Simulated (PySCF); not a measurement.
# Adiabatic electron affinity: calculation against experiment

These are calculated values, ωB97X-D3(BJ)/ma-def2-SVP in PySCF (grid level 2) at geometries from PBE0-D3(BJ)/ma-def2-SVP. The prefix ma- adds one diffuse s and one diffuse p function on all atoms but H. Zero-point energies come from unscaled GFN2-xTB harmonic frequencies. These were taken at the GFN2-xTB minima.

| molecule | computed / eV | measured / eV | difference |
| --- | --- | --- | --- |
| 3-(trifluoromethyl)benzonitrile, `N#Cc1cccc(C(F)(F)F)c1` (C8H4F3N) | 0.81 | 0.67 | 0.14 |
| 3'-(trifluoromethyl)acetophenone, `CC(=O)c1cccc(C(F)(F)F)c1` (C9H7F3O) | 0.81 | 0.77 | 0.04 |
| 3-(trifluoromethyl)benzaldehyde, `O=Cc1cccc(C(F)(F)F)c1` (C8H5F3O) | 0.99 | 0.82 | 0.16 |
| 4-(trifluoromethyl)benzaldehyde, `O=Cc1ccc(C(F)(F)F)cc1` (C8H5F3O) | 1.15 | 0.96 | 0.19 |
| trifluoroacetophenone, `O=C(c1ccccc1)C(F)(F)F` (C8H5F3O) | 1.16 | 0.98 | 0.17 |

Measured values: NIST Chemistry WebBook, evaluated or the median of agreeing entries. Mean signed difference 0.14 eV, mean absolute 0.14 eV, over these rows.

What do calculation and experiment give for 2-(trifluoromethyl)benzonitrile, `N#Cc1ccccc1C(F)(F)F` (C8H4F3N)?

Computed 0.87 eV, measured 0.70 eV.

Differences come from unrounded values, so a last digit can differ from that of the printed terms.

Time and hardware: 6 timed runs behind this (inputs of 16 to 20 atoms) took 14 to 33 min of wall time each (median 18 min), on one thread of various AMD EPYC, Arm Neoverse and Intel Xeon processors. The hosts were shared with other jobs, which can slow a run.
